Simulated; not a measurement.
ScC4. The state is a quartet with charge 0. Geometry PBE0-D4/def2-SVP.

```xyz
5

Sc    0.690    1.027   -0.690
C    -1.385    0.228   -1.059
C    -0.838   -0.495   -0.106
C     0.194   -0.630    0.724
C     1.340   -0.130    1.132
```

At HF/STO-3G the charge 0 quartet is spin-contaminated (final ⟨S²⟩ up to 4.24, 3.75 for a pure state). At PBE0-D4/def2-TZVP a doublet of charge 0 lies 2.19 eV below the quartet, each at its own geometry. The structure comes from a short search, and lower isomers may exist.

Estimate the α-spin orbital energies around the gap (eV) with HF/STO-3G, PBE-D4/def2-TZVP, BLYP-D4/def2-TZVP, r2SCAN-D4/def2-TZVP, PBE0-D4/def2-TZVP.


| orbital | HF/STO-3G | PBE-D4/def2-TZVP | BLYP-D4/def2-TZVP | r2SCAN-D4/def2-TZVP | PBE0-D4/def2-TZVP |
| --- | --- | --- | --- | --- | --- |
| HOMO−13 | -46.22 | -33.28 | -33.12 | -34.36 | -36.38 |
| HOMO−12 | -45.94 | -33.02 | -32.86 | -34.03 | -36.08 |
| HOMO−11 | -45.86 | -32.87 | -32.71 | -33.99 | -36.06 |
| HOMO−10 | -29.17 | -21.02 | -20.82 | -22.03 | -23.67 |
| HOMO−9 | -25.77 | -18.55 | -18.37 | -19.46 | -21.05 |
| HOMO−8 | -20.91 | -15.50 | -15.37 | -16.13 | -17.57 |
| HOMO−7 | -14.21 | -9.88 | -9.66 | -10.19 | -11.37 |
| HOMO−6 | -12.46 | -9.56 | -9.37 | -9.70 | -10.88 |
| HOMO−5 | -12.34 | -8.24 | -8.06 | -8.64 | -9.74 |
| HOMO−4 | -11.53 | -7.99 | -7.82 | -8.32 | -9.46 |
| HOMO−3 | -10.23 | -7.54 | -7.27 | -7.88 | -8.82 |
| HOMO−2 | -7.90 | -6.73 | -6.55 | -6.72 | -7.66 |
| HOMO−1 | -6.10 | -4.52 | -4.31 | -4.69 | -5.48 |
| HOMO | -4.65 | -3.87 | -3.77 | -4.07 | -4.84 |
| LUMO | 4.54 | -2.98 | -2.87 | -2.70 | -2.01 |
| LUMO+1 | 4.75 | -2.84 | -2.78 | -2.63 | -1.83 |
| LUMO+2 | 5.42 | -2.57 | -2.43 | -2.27 | -1.45 |
| LUMO+3 | 6.13 | -2.42 | -2.28 | -1.95 | -1.09 |
| LUMO+4 | 7.55 | -2.09 | -1.98 | -1.78 | -1.04 |
| LUMO+5 | 8.21 | -1.18 | -1.06 | -0.90 | -0.08 |
| β HOMO | -7.00 | -6.39 | -6.25 | -6.42 | -7.27 |
| β LUMO | 3.61 | -5.92 | -5.85 | -5.47 | -4.85 |

Time and hardware: 5 timed runs behind this (inputs of 5 atoms) took 0.25 to 8 s of wall time each (median 2.9 s), on 4 threads of Intel Xeon 6975P-C. Among them: PBE-D4/def2-TZVP single point, 2.4 s; BLYP-D4/def2-TZVP single point, 2.9 s; PBE0-D4/def2-TZVP single point, 6.5 s; r2SCAN-D4/def2-TZVP single point, 8 s. Launch command: `dft run in.yaml --threads 4 --pin off --events-out ev --progress --plain --max-ram 8704MiB`. The times give a sense of scale, and aren't a controlled comparison. The hosts were shared, and the program was a development build.
